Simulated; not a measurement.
`B[SiH](Cl)O[SiH3]` + NH₃ → `N[SiH](Cl)O[SiH3]` + BH₃ at 600 K and 1 bar (cleavage of the Si–B bond).

Calculated with an electronic-structure code (gas phase, PBE0-D4/def2-TZVP geometries, no zero-point term in ΔE). CCSD(T)/CBS is the MP2 limit (def2-TZVPP, def2-QZVPP) plus CCSD(T) − MP2 in def2-TZVPP, frozen cores. This one scheme is used for every species. Each species was taken in one conformer, which may not be the lowest.

| species | CCSD(T)/CBS energy (Eh) | H − E (kJ/mol) | S (J/(mol·K)) |
| --- | --- | --- | --- |
| `B[SiH](Cl)O[SiH3]` | -1141.61292 | 233.1 | 513.3 |
| NH₃ | -56.50880 | 112.4 | 219.5 |
| `N[SiH](Cl)O[SiH3]` | -1171.60384 | 248.0 | 498.5 |
| BH₃ | -26.55200 | 91.4 | 217.3 |

H − E and S are ideal-gas, rigid-rotor, harmonic terms from PBE0-D4/def2-TZVP, for one conformer and one mirror image of each species. 1 Eh = 2625.50 kJ/mol, R = 8.31446 J/(mol·K).

By hand: ΔE, ΔH, ΔS and ΔG.

ΔE = (-1171.60384) + (-26.55200) − (-1141.61292) − (-56.50880) = -0.03412 Eh = -89.6 kJ/mol. Δ(H − E) = 248.0 + 91.4 − 233.1 − 112.4 = -6.1, so ΔH = -95.7 kJ/mol. ΔS = 498.5 + 217.3 − 513.3 − 219.5 = -17.0 J/(mol·K). ΔG = -95.7 − 600 × (-17.0)/1000 = -85.5 kJ/mol.

By hand: the equilibrium constant, and the temperature at which ΔG would vanish if ΔH and ΔS stayed fixed.

log₁₀ K = −ΔG/(RT ln 10) = 7.4. ΔG = 0 at ΔH/ΔS = 5629 K, far beyond where these terms or the molecules hold.

ΔH outweighs TΔS. A doubt of 5 kJ/mol in ΔE shifts log₁₀ K by 0.4 here. Other conformers and mirror images would add mixing entropy, several J/(mol·K) or more a flexible species. Modes under 60 cm⁻¹, often nearly free rotors, make the harmonic entropy too high. These are equilibria of isolated gas molecules and say nothing of rates. Largest T1 diagnostic: 0.011 (customary marks: 0.02 for closed shells, 0.045 for open ones).

Wall-clock times of runs on species here (4 to 11 atoms): PBE0-D4/def2-TZVPP single point (4 runs), 0.45 to 3.7 s each on 2 to 4 threads, plus one NVIDIA H100 GPU for one of the runs; PBE0-D4/def2-TZVP vibrational analysis (4 runs), 3.5 s to 2.5 min each on 2 to 4 threads, plus one NVIDIA H100 GPU for one of the runs. They ran on AMD EPYC 7R13 or Arm Neoverse V2 (where recorded). Some hosts and some GPUs were shared with other jobs. The program was a development build.
